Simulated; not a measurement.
Isolated molecules relaxed with PBE0-D4/def2-TZVP; ΔE leaves out vibrations. CCSD(T)/CBS is the MP2 limit (def2-TZVPP, def2-QZVPP) plus CCSD(T) − MP2 in def2-TZVPP, frozen cores. Functionals use def2-TZVPP. B3LYP here is the variant with VWN-RPA as its local correlation; programs differ in this. For Ge outer-core shells are correlated without core-valence functions, which leaves a few kJ/mol of doubt a bond. Scalar relativity is left out up to krypton. Each species was taken in one conformer, which may not be the lowest.

Consider the formal exchange of groups at the Si–O bond: `[SiH3][O][Zn][O][SiH3]` + `[CH2]1[S][GeH2]1` → `[SiH3][CH]1[S][GeH2]1` + `[OH][Zn][O][SiH3]`.

```
         level  ΔE (kJ/mol)  difference from CCSD(T)/CBS
        PBE-D4         78.6                        -14.2
     r2SCAN-D4         93.5                          0.7
       ωB97X-V         96.8                          4.0
           PBE         82.9                         -9.9
         B3LYP        102.6                          9.8
MP2/def2-TZVPP         93.0                          0.2
MP2/def2-QZVPP         91.6                         -1.2
  HF/CBS(def2)        129.0                         36.2
 MP2/CBS(def2)         89.7                         -3.1
CCSD/CBS(def2)         97.8                          5.0
   CCSD(T)/CBS         92.8                            0
```

Largest T1 diagnostic among the species: 0.016.

From PBE to PBE0 (25 % exact exchange), in def2-TZVPP and without D4, ΔE moves by +8.1 kJ/mol. In def2-TZVPP, CCSD(T) changes the Hartree–Fock value by −31.0 kJ/mol (the triples alone add −5.0 kJ/mol) and MP2 changes it by −34.1 kJ/mol. The D4 term adds −7.1 kJ/mol with B3LYP and −3.8 kJ/mol with PBE0; it sums over pairs of atoms, weighted by their polarisabilities, and B3LYP, whose exchange is more repulsive, gets the larger term.

CCSD(T)/CBS has its own doubt, a few kJ/mol and more with outer-core shells, so smaller differences from it don't rank the levels.

Wall times of runs on species here (7 to 11 atoms): PBE-D4/def2-TZVPP single point (4 runs), 1.6 to 7.5 s each on 2 to 4 threads, plus one NVIDIA H100 GPU for one of the runs; r2SCAN-D4/def2-TZVPP single point (4 runs), 3 to 9 s each on 2 to 4 threads, plus one NVIDIA H100 GPU for one of the runs; PBE0-D4/def2-TZVP relaxation (4 runs), 17 to 67 s each on 2 to 4 threads, plus one NVIDIA H100 GPU for one of the runs; CCSD(T)/def2-TZVPP single point (2 runs), 38 s to 3 min each on 2 to 4 threads. They ran on various AMD EPYC and Arm Neoverse processors. The hosts and some GPUs were shared with other jobs. The program was a development build.
